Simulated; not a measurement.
A set of 12 reactions (atomization), with CCSD(T)/CBS values in kJ/mol:

| reaction | ΔE |
| --- | --- |
| `CN(C)[NH][Ga]([CH3])[CH3]` → 4 C• + Ga• + 13 H• + 2 N• | 7222.7 |
| `CC(C)OC(C)(C)C` → 7 C• + 16 H• + O• | 9554.0 |
| `[OH][Ga]([OH])[CH2]F` → C• + F• + Ga• + 4 H• + 2 O• | 3238.1 |
| `NC([SiH3])N[SiH3]` → C• + 10 H• + 2 N• + 2 Si• | 4931.0 |
| `[SiH3]S[SiH]1CO1` → C• + 6 H• + O• + S• + 2 Si• | 3757.4 |
| `CB1COC=N1` → B• + 3 C• + 6 H• + N• + O• | 5080.9 |
| `[Cl][Mg]1234[C@H]5[C@@H]1[C@@H]2[C@@H]3[C@H]54` → 5 C• + Cl• + 5 H• + Mg (atom) | 5260.6 |
| `OC(Cl)Cl` → C• + 2 Cl• + 2 H• + O• | 1989.4 |
| `C#CO[C]=O`• → 3 C• + H• + 2 O• | 2723.3 |
| `C#CO[CH2][AlH][OH]` → Al• + 3 C• + 5 H• + 2 O• | 4348.0 |
| `C[BH][AlH][OH]` → Al• + B• + C• + 6 H• + O• | 3487.9 |
| `FB(S)O[SiH3]` → B• + F• + 4 H• + O• + S• + Si• | 3401.1 |

Gas-phase electronic energies from the program, PBE0-D4/def2-TZVP geometries. CBS: MP2 limit from def2 TZ/QZ plus the TZ coupled-cluster correction, frozen cores. Small cases extrapolate CCSD(T) itself. DFT in def2-TZVPP. B3LYP here is the variant with VWN-RPA as its local correlation; programs differ in this. No spin–orbit coupling; open shells (•) take unrestricted orbitals. Spin–orbit coupling would lower the free atoms: a little for Al, B, C, Cl, F, O, S, Si; clearly for Ga. Bonds to Ga, Mg are less sure, by a few kJ/mol each and by 10 to 20 or more in all where they break to atoms, as the def2 sets lack core-valence functions. Scalar relativity is left out up to krypton. One conformer a species, not always the lowest.

Question: Give the mean, mean absolute and largest difference (level minus CCSD(T)/CBS, kJ/mol) for: r2SCAN-D4, B3LYP-D4, ωB97X-V, ωB97M-V, B2PLYP, r2SCAN, PBE0, HF/def2-TZVPP, MP2/def2-TZVPP, SCS-MP2/def2-TZVPP, MP2/def2-QZVPP, HF/CBS(def2), MP2/CBS(def2), CCSD/CBS(def2). (An estimate is asked.)

Answer: The calculation gave: 
```json
{"level": "r2SCAN-D4", "mean": "17.1", "mean absolute": "25.5", "largest": "55.5"}
{"level": "B3LYP-D4", "mean": "-8.2", "mean absolute": "21.6", "largest": "-55.2"}
{"level": "ωB97X-V", "mean": "11.6", "mean absolute": "16.3", "largest": "40.7"}
{"level": "ωB97M-V", "mean": "12.7", "mean absolute": "18.5", "largest": "51.5"}
{"level": "B2PLYP", "mean": "-51.1", "mean absolute": "51.6", "largest": "-99.9"}
{"level": "r2SCAN", "mean": "10.5", "mean absolute": "23.0", "largest": "49.6"}
{"level": "PBE0", "mean": "-9.0", "mean absolute": "36.6", "largest": "-64.0"}
{"level": "HF/def2-TZVPP", "mean": "-1287.4", "mean absolute": "1287.4", "largest": "-2393.1"}
{"level": "MP2/def2-TZVPP", "mean": "-29.5", "mean absolute": "47.3", "largest": "-136.7"}
{"level": "SCS-MP2/def2-TZVPP", "mean": "-62.5", "mean absolute": "62.5", "largest": "-134.9"}
{"level": "MP2/def2-QZVPP", "mean": "43.0", "mean absolute": "52.3", "largest": "109.9"}
{"level": "HF/CBS(def2)", "mean": "-1280.0", "mean absolute": "1280.0", "largest": "-2384.9"}
{"level": "MP2/CBS(def2)", "mean": "92.9", "mean absolute": "92.9", "largest": "172.9"}
{"level": "CCSD/CBS(def2)", "mean": "-75.7", "mean absolute": "75.7", "largest": "-116.8"}
```

The largest T1 diagnostic in the set is 0.021, for `C#CO[C]=O`• (customary mark 0.045).

CCSD(T)/CBS is a level of theory with its own doubt, and the functionals carry their triple-zeta basis error, so these figures describe this set and don't rank the functionals.

Wall times of runs on species here (6 to 24 atoms): PBE0-D4/def2-TZVPP single point (12 runs), 2.3 to 12 s each on 2 to 4 threads, plus one NVIDIA H100 GPU for 3 of the runs; r2SCAN-D4/def2-TZVPP single point (12 runs), 3.3 to 19 s each on 2 to 4 threads, plus one NVIDIA H100 GPU for 3 of the runs; wB97X-V/def2-TZVPP single point (12 runs), 4.3 to 28 s each on 2 to 4 threads, plus one NVIDIA H100 GPU for 3 of the runs; MP2/def2-QZVPP single point (11 runs), 8.5 to 46 s each on 2 to 4 threads, plus one NVIDIA H100 GPU for 4 of the runs; PBE0-D4/def2-TZVP relaxation (12 runs), 17 s to 2.2 min each on 2 to 4 threads, plus one NVIDIA H100 GPU for 4 of the runs; PBE0-D4/def2-TZVP vibrational analysis (5 runs), 60 s to 3.4 min each on 2 to 4 threads. They ran on various AMD EPYC, Arm Neoverse and Intel Xeon processors (where recorded). Some hosts and some GPUs were shared, and the program was a development build.
